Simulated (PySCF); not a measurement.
Compound: C₅H₈BBr.
SMILES with atom numbers: `[BH2:1][CH2:2][C:3](=[CH2:4])/[CH:5]=[CH:6]/[Br:7]` (hydrogens: H8, H9 on B1; H10, H11 on C2; H12, H13 on C4; H14 on C5; H15 on C6)

Torsions of this conformer, `[BH2:1][CH2:2][C:3](=[CH2:4])/[CH:5]=[CH:6]/[Br:7]`: B1–C2–C3–C4 113°, C2–C3–C5–C6 6°.

The closed-shell ground state was solved at several levels (PySCF, density fitting, gas phase). One conformer (not necessarily the lowest) at the GFN2-xTB geometry, without solvent, vibrations or thermal averaging. The calculation is non-relativistic and has no spin–orbit coupling, an omission that weighs most on bromine.

```
            level  basis functions  total energy (Eh)  HOMO (eV)  LUMO (eV)  gap (eV)  dipole (D)
    PBE0/pcSseg-1              183         -2793.4039      -6.73      -1.63      5.10        1.79
wB97X-D/def2-SVPD              225         -2793.8067      -8.51       0.29      8.80        1.91
```

**Question.** Estimate the row for B3LYP/pcJ-1 (pcSseg-1 on Br), a basis of 283 functions; the other rows only guide the guess.

**Answer.** Total energy -2794.0658 Eh, HOMO -6.48 eV, LUMO -1.84 eV, gap 4.64 eV, dipole 1.69 D.

**Question.** Over all these levels, which gives the widest orbital gap and which the narrowest?

**Answer.** wB97X-D/def2-SVPD (range-separated hybrid) has the widest, 8.80 eV, and B3LYP/pcJ-1 (pcSseg-1 on Br) (global hybrid, 20 % exact exchange) the narrowest, 4.64 eV. Functional and basis both differ between the two, so the spread mixes both effects.

**Question.** How far do the dipole and the HOMO energy spread over the levels?

**Answer.** The dipole runs from 1.69 to 1.91 D (mean 1.80 D) and the HOMO from -8.51 to -6.48 eV.

wB97X-D is run here without its empirical dispersion term; that term would change no orbital, density or response property at a fixed geometry.

Cost: 3 timed runs behind this (inputs of 15 atoms) needed 51 s to 2.8 min of wall time each, on one thread of Arm Neoverse N1. Of these: PBE0/pcSseg-1 NMR shielding, 51 s; TDDFT wB97X-D/def2-SVPD, 96 s. Each time covers all that its run computed. The hosts were shared with other jobs, which can slow a run.
